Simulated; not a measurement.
Coupled-cluster diagnostics for MoO5H4.

Geometry of the singlet (PBE-D4/def2-SVP):

```xyz
10

Mo   -0.442    0.201   -0.146
O     1.248   -0.070    0.887
O    -1.882   -0.177   -0.983
O     0.749    0.488   -1.643
O    -1.087    1.521    1.023
O     1.068   -0.912   -1.541
H    -2.024    1.786    0.933
H     1.355   -0.661    1.654
H     1.713   -0.882   -0.765
H    -0.699   -1.293    0.581
```

In the def2 sets Mo takes a core potential; there is no spin–orbit coupling. Correlated methods freeze 5 core orbitals; core or outer-core shells of Mo are correlated, in sets that lack core-valence functions. The structure holds one bond between oxygen atoms, so isomers without such links may lie far lower. Another isomer (singlet) lies 0.34 eV lower at PBE0-D4/def2-TZVP; other spin states weren't run for this one.

Task: Estimate the CCSD(T) correlation energy, the shares of MP2 and (T), T1 and the reference's ⟨S²⟩ for: charge 0, singlet, own geometry in def2-SVP; and the rough time on 4 threads of Arm Neoverse V2 on a shared host.

Result: 
```csv
state,basis,correlation (eV),MP2 share (%),(T) share (%),T1,⟨S²⟩ (pure),wall time,remarks
"charge 0, singlet, own geometry",def2-SVP,-39.431,99.0,4.7,0.026,0.00 (0.00),22 s,restricted SCF unstable
```
Customary marks for T1 are 0.02 (closed shells), 0.045 (open shells) and about 0.05 (3d metals). T1 exceeds 0.02 in 1 of 1 rows and 0.045 in 0; the higher it lies, the less the single-reference result can be trusted.
